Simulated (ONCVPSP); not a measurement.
**americium, ONCV: configuration errors across variants**

* Element: americium
* Generator: ONCVPSP 4.0.1
* Type: optimised norm-conserving Vanderbilt (ONCV)
* Functional: PBE
* Relativity: scalar-relativistic
* Frozen core: [Xe] 4f14 5d10 6s2
* Valence charge: 15
* Reference configuration: 5f7 6p6 7s1 (charge +1)
* Partial waves: 7s: rc 3.10 bohr, ncon 3, nbas 6, qcut 1.7 1/bohr, 2 projectors, debl 2.6 Ha; 6p: rc 1.60 bohr, ncon 4, nbas 8, qcut 6 1/bohr, 2 projectors, debl 0.4 Ha; d scattering state at 0.17 Ha: rc 3.40 bohr, ncon 4, nbas 8, qcut 2.8 1/bohr, 2 projectors, debl 2.9 Ha; 5f: rc 1.60 bohr, ncon 3, nbas 8, qcut 10 1/bohr, local
* Local potential: the f channel
* Core correction: Teter function, fcfact 2, rcfact 1.35

In the p channel the program set the typed energies aside and used -1.073, 0.250 Ha. In the d channel the program set the typed energies aside and used -0.247, 2.653 Ha.

All-electron excitation energies from the reference (eV): (1) 5f7 6p6 7s2 -6.393; (2) 5f7 6p6 7s0 11.876; (3) 5f6 6p6 7s2 1.531.

4 further variants failed, have other tests or too few solved ones, and are left out.

A true bound ghost makes a file unfit for plane-wave use even where its test errors are small: the radial tests pick states by their node count and pass the ghost by.

Errors AE − PS in meV (a dash: test not solved or not reliable):

| change | (1) | (2) | (3) | bound ghosts | GHOST(+) flags above zero |
| --- | --- | --- | --- | --- | --- |
| base | +6.7 | -8.7 | -112 | s | s, p, d |
| s: qcut 1.1; p: qcut 3.8; d: qcut 1.8; f: qcut 6.3 | +7.9 | -7.2 | -8.9 | s, p | s, d |
| s: qcut 1.3; p: qcut 4.6; d: qcut 2.1; f: qcut 7.7 | +6.0 | -7.8 | -45 | s, p, d | s, d |
| s: qcut 1.5; p: qcut 5.2; d: qcut 2.4; f: qcut 8.7 | +6.0 | -8.2 | -78 | s, d | s, p, d |
| s: qcut 1.6; p: qcut 5.5; d: qcut 2.6; f: qcut 9.2 | +6.1 | -8.4 | -94 | s | s, p, d |

(1) Give the same row for: s: qcut 1.8; p: qcut 6.4; d: qcut 3; f: qcut 10.6.

Answers

(1) +7.6, -8.7, -121; bound ghosts: s, d; GHOST(+) flags above zero: p.

Timing: 6 timed runs behind this took 4.3 to 4.7 s of wall time each (median 4.4 s), on one thread (processor not recorded).
